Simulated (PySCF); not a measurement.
`[C@H]1(CC)[SiH2][SiH2][C@@H]1F`, C4H11FSi2

Geometry:
```
atom   x (Å)   y (Å)   z (Å)
  C1  -2.402  -0.438  -0.130
  C2  -1.330   0.642  -0.023
  C3   0.039   0.152  -0.479
 Si4   1.491   1.430  -0.478
 Si5   2.530  -0.451   0.419
  C6   0.650  -0.951   0.411
  F7   0.382  -2.221  -0.084
  H8  -2.132  -1.308   0.463
  H9  -3.361  -0.065   0.224
 H10  -2.514  -0.756  -1.165
 H11  -1.621   1.500  -0.635
 H12  -1.261   0.987   1.013
 H13  -0.071  -0.272  -1.483
 H14   1.197   2.577   0.391
 H15   1.778   1.974  -1.810
 H16   3.105  -0.505   1.768
 H17   3.309  -1.352  -0.432
 H18   0.203  -0.938   1.411
```

Method: PySCF 2.14.0, TDDFT wB97X-D/def2-SVPD circular dichroism and optical rotation, one conformer, gas phase. Geometry: GFN2-xTB.

The molecule is flexible and this is one conformer; a measurement averages over conformers.

Draw the ECD and absorption spectra from the lowest 16 states, each a Gaussian of half-width 0.25 eV at 1/e height.


| E (eV) | λ (nm) | Δε (L mol⁻¹ cm⁻¹) | ε (L mol⁻¹ cm⁻¹) |
| --- | --- | --- | --- |
| 5.61 | 221 | -0.04 | 12.6 |
| 5.76 | 215 | -0.38 | 102 |
| 5.91 | 210 | -1.87 | 420 |
| 6.06 | 205 | -5.00 | 911 |
| 6.21 | 200 | -7.15 | 1150 |
| 6.36 | 195 | -5.01 | 1370 |
| 6.51 | 191 | +0.11 | 3200 |
| 6.66 | 186 | +6.20 | 8710 |
| 6.81 | 182 | +5.16 | 16800 |
| 6.96 | 178 | -18.05 | 19700 |
| 7.11 | 174 | -43.09 | 14000 |
| 7.26 | 171 | -37.38 | 6950 |
| 7.41 | 167 | -11.89 | 3330 |
| 7.56 | 164 | +14.79 | 2700 |
| 7.71 | 161 | +36.41 | 4030 |
| 7.86 | 158 | +48.27 | 5870 |
| 8.01 | 155 | +47.78 | 6540 |
| 8.16 | 152 | +31.42 | 6400 |
| 8.31 | 149 | -8.20 | 8190 |

Δε uses R in velocity form, ε uses f in length form. Only the states computed contribute, so the short-wavelength end is incomplete.

The PySCF run behind this (18 atoms in its input) needed 2.3 min (wall time) on one thread of Arm Neoverse V1, with a peak memory of 1.1 GiB. The host was shared, so the time is rough.
